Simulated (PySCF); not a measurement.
Ga2(mu-H)2(F)4 (F₄Ga₂H₂), SMILES [F][GaH][F].[F][GaH][F] (of the two monomers; the molecule is their bridged dimer), neutral, multiplicity 1. Atoms are numbered in the order given.

```xyz
8

Ga    -0.4206     1.4245     0.0000
Ga     0.4206    -1.4245     0.0000
H     -1.8897     1.8714     0.0000
F      1.0248     2.3972     0.0000
F      0.0000     0.0000     1.2255
H      1.8897    -1.8714     0.0000
F      0.0000     0.0000    -1.2255
F     -1.0248    -2.3972     0.0000
```

Geometry: PBE0-D3(BJ)/def2-SVP. The isomer is the one that the SMILES or the coordinates give; other isomers of the formula were not compared.

Computed with B3LYP/pcSseg-1 run with PySCF.

GIAO shieldings, no solvent; atoms alike by connectivity are averaged. δ = σ(ref) − σ: ¹H against TMS (σ = 31.68 ppm); ¹⁹F against CFCl3 (σ = 161.7 ppm), references at their B3LYP-D3(BJ)/def2-TZVP geometries, non-relativistic.

| atoms | nucleus | count | δ (ppm) |
|---|---|---|---|
| H3, H6 | ¹H | 2 | 5.39 |
| F5, F7 | ¹⁹F | 2 | -163.5 |
| F4, F8 | ¹⁹F | 2 | ? |

Problem. What belongs in the gaps? (Estimate from the structure and the level; the computed values follow.)

Solution. 
- F4, F8, δ (ppm): -174.3
